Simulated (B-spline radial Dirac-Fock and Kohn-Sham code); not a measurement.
**Magnetic form factor of the 5f shell of Pa**

System: atomic protactinium, [Rn] 5f2 6d3 (an excited configuration).

Model: configuration-average Dirac-Fock orbitals. Program: a radial B-spline solver. ⟨j_K⟩ is the integral of the 5f radial density with the spherical Bessel function j_K(4πsr), s = sin θ/λ.

```tsv
s (Å⁻¹)	⟨j0⟩	⟨j2⟩	⟨j4⟩	⟨j6⟩
0	1.0000	0.0000	0.0000	0.0000
0.05	0.9429	0.0224	0.0003	0.0000
0.1	0.7983	0.0749	0.0040	0.0002
0.15	0.6187	0.1309	0.0140	0.0015
0.2	0.4448	0.1732	0.0293	0.0046
0.25	0.2972	0.1963	0.0471	0.0098
0.3	0.1826	0.2014	0.0642	0.0166
0.35	0.0996	0.1928	0.0788	0.0243
0.4	0.0435	0.1750	0.0896	0.0322
0.45	0.0083	0.1521	0.0962	0.0398
0.5	-0.0112	0.1274	0.0989	0.0465
0.6	-0.0215	0.0807	0.0945	0.0562
0.7	-0.0136	0.0442	0.0817	0.0604
0.8	-0.0016	0.0197	0.0653	0.0597
0.9	0.0085	0.0053	0.0488	0.0554
1	0.0149	-0.0016	0.0342	0.0489
1.1	0.0179	-0.0036	0.0223	0.0413
1.2	0.0181	-0.0030	0.0134	0.0336
1.4	0.0141	0.0014	0.0029	0.0199
1.6	0.0085	0.0056	-0.0008	0.0101
```

Radial moments of the shell: ⟨r²⟩ = 3.248, ⟨r⁴⟩ = 28.27, ⟨r⁶⟩ = 616.5 in powers of bohr.

Values without a named source are computed, but for edge energies of neutral atoms, which are taken from tables.
